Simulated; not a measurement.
Values are calculated unless marked as measured or tabulated.
All-electron atom: Hs4+ in [Rn] 5f14 6d4 (the NIST ground configuration).

Level of theory: Dirac Kohn-Sham, BLYP, spin-unpolarised, spherical densities, finite nucleus; open shells fill j = l - 1/2 first; Fermi nuclear charge, rms radius 5.97 fm (estimated from 0.836 A^(1/3) + 0.57 fm) (a radial shooting solver on a logarithmic mesh with Libxc functionals).

Energy parts (eV):
part                       energy
total                 -1166269.86
kinetic                1601275.26
electron-nucleus      -3166710.34
Hartree                 416937.94
exchange-correlation    -17772.72

Orbitals (lengths in bohr, moments of r in powers of bohr):
1s1/2: occ. 2; eigenvalue (eV) -173527.3; <r^4> 7.872e-08
2s1/2: occ. 2; eigenvalue (eV) -34667.01; <r^4> 9.691e-06
2p1/2: occ. 2; eigenvalue (eV) -33719.62; <r^4> 5.155e-06
2p3/2: occ. 4; eigenvalue (eV) -24885.80; <r^4> 0.00001385
3s1/2: occ. 2; eigenvalue (eV) -9215.459; <r^4> 0.0003470
3p1/2: occ. 2; eigenvalue (eV) -8757.139; <r^4> 0.0002824
3p3/2: occ. 4; eigenvalue (eV) -6639.510; <r^4> 0.0005760
3d3/2: occ. 4; eigenvalue (eV) -5919.693; <r^4> 0.0003494
3d5/2: occ. 6; eigenvalue (eV) -5541.326; <r^4> 0.0004207
4s1/2: occ. 2; eigenvalue (eV) -2600.196; <r^4> 0.006580
4p1/2: occ. 2; eigenvalue (eV) -2378.921; <r^4> 0.006393
4p3/2: occ. 4; eigenvalue (eV) -1784.736; <r^4> 0.01186
4d3/2: occ. 4; eigenvalue (eV) -1438.724; <r^4> 0.01141
4d5/2: occ. 6; eigenvalue (eV) -1339.101; <r^4> 0.01329
4f5/2: occ. 6; eigenvalue (eV) -883.8954; <r^4> 0.01129
4f7/2: occ. 8; eigenvalue (eV) -855.0531; <r^4> 0.01212
5s1/2: occ. 2; eigenvalue (eV) -675.0797; <r^4> 0.09896
5p1/2: occ. 2; eigenvalue (eV) -578.4860; <r^4> 0.1098
5p3/2: occ. 4; eigenvalue (eV) -413.6503; <r^4> 0.2049
5d3/2: occ. 4; eigenvalue (eV) -272.6861; <r^4> 0.2850
5d5/2: occ. 6; eigenvalue (eV) -248.8967; <r^4> 0.3373
5f5/2: occ. 6; eigenvalue (eV) -86.3797; <r^4> 0.9455
5f7/2: occ. 8; eigenvalue (eV) -81.8736; <r^4> 1.055
6s1/2: occ. 2; eigenvalue (eV) -145.3103; <r^4> 1.945
6p1/2: occ. 2; eigenvalue (eV) -112.7254; <r^4> 2.721
6p3/2: occ. 4; eigenvalue (eV) -81.7154; <r^4> 5.869
6d3/2: occ. 4; eigenvalue (eV) -45.0581; <r^4> 17.67
6d5/2: occ. 0; eigenvalue (eV) -42.4671; <r^4> 21.51
6f5/2: occ. 0; eigenvalue (eV) -18.0911; <r^4> 245.8
6f7/2: occ. 0; eigenvalue (eV) -17.9466; <r^4> 256.2
7s1/2: occ. 0; eigenvalue (eV) -42.2368; <r^4> 50.18
7p1/2: occ. 0; eigenvalue (eV) -34.0725; <r^4> 81.74
7p3/2: occ. 0; eigenvalue (eV) -28.7656; <r^4> 146.6
7d3/2: occ. 0; eigenvalue (eV) -19.3082; <r^4> 416.1

The highest occupied level is 6d3/2 at -45.058 eV. The electron density at the nucleus is 2.461e+07 e/bohr^3.

The run behind this took 0.26 s of wall time on one thread (processor not recorded).
